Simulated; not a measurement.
Ba XXXVII, 20 electrons, occupied as [Ar] 3d2.

All-electron calculation, Dirac Kohn-Sham, XLYP, spin-unpolarised, spherical densities, finite nucleus; open shells fill j = l - 1/2 first; Fermi nuclear charge, rms radius 4.8378 fm. Program: a radial shooting solver on a logarithmic mesh with Libxc functionals.

Energy parts (hartree):
| part | energy |
|---|---|
| total | -7149.7276 |
| kinetic | 7693.9654 |
| electron-nucleus | -15919.8592 |
| Hartree | 1211.6787 |
| exchange-correlation | -135.5126 |

Orbitals (lengths in bohr, moments of r in powers of bohr):
[
 {"orbital": "1s1/2", "occ.": "2", "eigenvalue (hartree)": "-1437.554", "<r>": "0.02558"},
 {"orbital": "2s1/2", "occ.": "2", "eigenvalue (hartree)": "-283.7361", "<r>": "0.1084"},
 {"orbital": "2p1/2", "occ.": "2", "eigenvalue (hartree)": "-271.8077", "<r>": "0.09117"},
 {"orbital": "2p3/2", "occ.": "4", "eigenvalue (hartree)": "-257.5768", "<r>": "0.09700"},
 {"orbital": "3s1/2", "occ.": "2", "eigenvalue (hartree)": "-103.2207", "<r>": "0.2712"},
 {"orbital": "3p1/2", "occ.": "2", "eigenvalue (hartree)": "-98.63801", "<r>": "0.2585"},
 {"orbital": "3p3/2", "occ.": "4", "eigenvalue (hartree)": "-95.31671", "<r>": "0.2679"},
 {"orbital": "3d3/2", "occ.": "2", "eigenvalue (hartree)": "-88.20982", "<r>": "0.2341"},
 {"orbital": "3d5/2", "occ.": "0", "eigenvalue (hartree)": "-87.44008", "<r>": "0.2371"}
]

The highest occupied level is 3d3/2 at -2400.3 eV. The electron density at the nucleus is 3.229e+05 e/bohr^3.

Cost: the calculation behind this took 0.09 s on one thread (processor not recorded).
